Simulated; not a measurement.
Reaction (redistribution): `B[CH2][SnH2][Cl]` + `C[SiH](Cl)[SiH2]O` → `B[SiH2][SiH](C)Cl` + `O[CH2][SnH2][Cl]`

Gas-phase electronic energies from the program, PBE0-D4/def2-TZVP geometries. CCSD(T)/CBS adds triple-zeta CCSD(T) − MP2 to the extrapolated MP2 energy (def2 sets, frozen cores). DFT in def2-TZVPP. def2 core potentials past Kr. For Sn outer-core shells are correlated without core-valence functions, which leaves a few kJ/mol of doubt a bond. One conformer a species, not always the lowest. Close contacts that the SMILES don't draw, and that count in the energies: Cl···B 2.25 Å in `B[SiH2][SiH](C)Cl`.

| level | ΔE (eV) |
| --- | --- |
| PBE-D4 | 2.23 |
| PBE0 | 2.37 |
| HF/def2-TZVPP | 2.95 |
| SCS-MP2/def2-TZVPP | 2.69 |

(1) What does CCSD(T)/CBS give? (Estimate.)

Largest T1 diagnostic among the species: 0.012.

Answers

(1) Computed: +2.60 eV. The listed levels differ from it by -0.37, -0.23, 0.35, 0.09 eV.

In def2-TZVPP, CCSD(T) changes the Hartree–Fock value by −0.40 eV (the triples alone add −0.06 eV) and MP2 changes it by −0.28 eV. From PBE to PBE0 (25 % exact exchange), in def2-TZVPP and without D4, ΔE moves by +0.12 eV. The D4 term adds −0.03 eV with B3LYP and −0.01 eV with PBE0; it sums over pairs of atoms, weighted by their polarisabilities, and B3LYP, whose exchange is more repulsive, gets the larger term.

B3LYP here is the variant with VWN-RPA as its local correlation; programs differ in this.

CCSD(T)/CBS has its own doubt, a few kJ/mol and more with outer-core shells, so smaller differences from it don't rank the levels.

Wall-clock times of runs on species here (9 to 13 atoms): PBE-D4/def2-TZVPP single point (4 runs), 2.2 to 3.8 s each; PBE0-D4/def2-TZVPP single point (4 runs), 2.5 to 5.5 s each; PBE0-D4/def2-TZVP relaxation (4 runs), 45 to 60 s each; CCSD(T)/def2-TZVPP single point (4 runs), 2.4 to 4.7 min each. They ran on 4 threads of Arm Neoverse V1 or Arm Neoverse V2. The hosts were shared, and the program was a development build.
